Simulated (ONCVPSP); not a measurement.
Cutoff test, Fr, ONCV

ONCVPSP 4.0.1 input, shortened (lines: element, Z, core and valence counts, functional; n l f; lmax; l rc ep ncon nbas qcut; lloc lpopt rc5 dvloc0; l nproj debl; icmod fcfact rcfact), PBEsol, scalar-relativistic:

```
  Fr 87.00   14    2  -116133      upf
    1    0    2.00
    2    0    2.00
    2    1    6.00
    3    0    2.00
    3    1    6.00
    3    2   10.00
    4    0    2.00
    4    1    6.00
    4    2   10.00
    4    3   14.00
    5    0    2.00
    5    1    6.00
    5    2   10.00
    6    0    2.00
    6    1    6.00
    7    0    1.00
    2
    0    4.00    0.00    4    8    1.40
    1    2.10    0.00    4    7    3.60
    2    4.30    0.12    4    7    2.40
    4    5    1.30   -3.00
    0    1    0.40
    1    2    2.50
    2    2    3.10
    3    4.00    1.00
```

In the d channel the program set the typed energies aside and used 0.050, 3.150 Ha.

Q: For each optimised wave give the share of its norm inside rc, the residual kinetic energy above qcut (Ha) and the cutoffs (Ha) for errors of 10, 1, 0.1 and 0.01 mHa per electron.

A:

```csv
wave,norm inside rc,residual KE,10 mHa,1 mHa,0.1 mHa,0.01 mHa
7s,0.229,7.7e-04,0.3,0.9,2.9,8.4
6p,0.471,5.2e-03,5.2,17.7,31.1,35.9
p projector 2,0.109,2.5e-02,7.5,17.0,31.5,37.8
d projector 1,0.174,6.5e-05,1.2,2.1,2.8,6.6
d projector 2,0.213,1.3e-01,7.6,12.7,16.4,26.2
```

The occupied waves need 18 Ha and 31 Ha for 1 and 0.1 mHa. Note: ghosts flagged at negative energy: s at -347.0 eV, s at -85.9 eV, p at -21.1 eV, d at -28.2 eV (a further GHOST(-) flag falls on a real empty level of the atom); GHOST(+) flagged for d at 84.4 eV. A true bound ghost makes a file unfit for plane-wave use.

The ONCVPSP run behind this took 5 s (wall time) on one thread (processor not recorded).
